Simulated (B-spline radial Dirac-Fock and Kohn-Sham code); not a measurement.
Calculated with an atomic code on a B-spline grid, using independent-particle rates on relativistic LDA orbitals of the hole state (multipoles up to L = 3, Coulomb Auger matrix elements, transition energies from Dirac-Fock). Free neutral atoms.

Q: Order these holes by natural width, smallest first.
A. Te M5 (3d5/2)
B. Ds M4 (3d3/2)
C. Os M5 (3d5/2)
D. Sb K (1s)
E. Fm K (1s)

A: A (0.577 eV), C (2.06 eV), B (6.34 eV), D (8.97 eV), E (129 eV).
